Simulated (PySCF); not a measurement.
Structure revision by computed shifts

A compound C₄H₆ClF₃Si gives the data below (simulated from a calculation) and was assigned the structure `FC(F)(F)[Si@H]1C[C@@H](Cl)C1`.

¹³C{¹H} NMR (computed): δ 138.2 (C), 45.1 (CH), 25.0 (CH2), 18.3 (CH2).

¹H NMR (400 MHz, computed): δ 5.65 (m, 1H), 2.62 (m, 1H), 2.33 (m, 1H), 2.18 (m, 1H), 2.08 (m, 1H), 1.84 (m, 1H).

Level of theory: GFN2-xTB geometry, shieldings: GIAO PBE0/pcSseg-1, in PySCF 2.14.0 with density-fitted response routines (non-relativistic, one conformer, averaged over atoms made equivalent by symmetry, fast rotation or ring inversion, in vacuum).

δ = σ(ref) − σ, references computed at the same level: ¹H (31.72 ppm) and ¹³C (186.93 ppm) vs TMS.

(1) Compare with the shifts computed for the proposed structure, pairing carbons in order of shift.

(2) Which isomer fits?

Results:

(1) Numbering as in the mapped SMILES `[F:1][C:2]([F:3])([F:4])[Si@H:5]1[CH2:6][C@@H:7]([Cl:8])[CH2:9]1` (H(Xn): hydrogen on atom n).

```json
{"atom": "C2", "computed for proposal": "138.1", "given list": "138.2", "difference": "-0.1"}
{"atom": "C7", "computed for proposal": "55.8", "given list": "45.1", "difference": "+10.7"}
{"atom": "C6", "computed for proposal": "30.6", "given list": "25.0", "difference": "+5.6"}
{"atom": "C9", "computed for proposal": "30.6", "given list": "18.3", "difference": "+12.3"}
```

The rms difference is 8.6 ppm and the largest +12.3 ppm at C9 (sp3 CH2 bonded to Si). The proposal also would give 3 carbon signals, not 4. The proposal doesn't fit.

(2) `FC(F)(F)[C@@H]1CC[Si@@H]1Cl`.

1. Carbon types of the structure: 1 × C, 1 × CH, 2 × CH2, leaving 1 H on heteroatoms.
2. δC 138.2: CF3 carbon; 3 electronegative neighbours deshield it.
3. δC 45.1: sp3 CH bonded to Si.
4. δC 25.0: sp3 CH2 bonded to Si.
5. δC 18.3: sp3 CH2 in a ring; aliphatic region, no heteroatom directly attached.

Other isomers checked: FC(F)(F)[Si@H]1C[C@H](Cl)C1 (rms 9.9 ppm).

This is the structure that produced the data.

Splittings by ¹⁹F in the carbon and heteronuclear signals aren't shown, as no couplings were computed. Shifts are as computed. Against solution values, carbons near 30 ppm lie about +3 ppm off and those near 130 ppm about +5 ppm. Of 1309 compounds with measured shifts, 239 miss one by over three times the rms of a fit or turn the order of signals round; such compounds aren't used in these exercises. No couplings were computed; multiplicities are counted from neighbouring protons, with m where these are inequivalent, close in shift, in a saturated or five-membered ring or joined by F or P, and br s for small geminal =CH2 splittings.

Cost: 3 timed runs behind this (PBE0/pcSseg-1 NMR shielding; inputs of 15 atoms) took 60 to 74 s of wall time each, on one thread of Arm Neoverse N1. The hosts were shared with other jobs.
